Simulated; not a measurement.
Problem. Rn LVI, configuration [Ar] 3d10 4s2 4p1. Calculated with a radial shooting solver on a logarithmic mesh with Libxc functionals: non-relativistic Kohn-Sham, TPSS, spin-polarised, spherical densities, point nucleus; open shells are filled with parallel spins first (spin-orbit coupling, left out, can overturn this in heavy ions); meta-GGA in the generalised Kohn-Sham scheme; relativity is left out, which matters for an element this heavy. Some entries of the table are withheld. Estimate them.

orbital  occ.  eigenvalue (hartree)  <r^2> (bohr^2)
1s up       1             -3323.128       0.0004132
1s down     1             -3323.083       0.0004132
2s up       1             -659.6606        0.006353
2s down     1             -659.6435        0.006352
2p up       3             -640.8070        0.004673
2p down     3             -640.7710        0.004673
3s up       1             -239.8787         0.03708
3s down     1             -239.8368         0.03706
3p up       3                   (1)         0.03381
3p down     3                   (2)         0.03380
3d up       5             -215.2828         0.02555
3d down     5             -215.2352         0.02554
4s up       1             -121.5575          0.1349
4s down     1             -121.2252          0.1350
4p up       1             -117.6417          0.1316
4p down     0             -117.3201          0.1317

Solution. 
(1) 3p up eigenvalue (hartree): -231.1407
(2) 3p down eigenvalue (hartree): -231.0900

Timing: the run behind this took 0.17 s of wall time on one thread (processor not recorded).
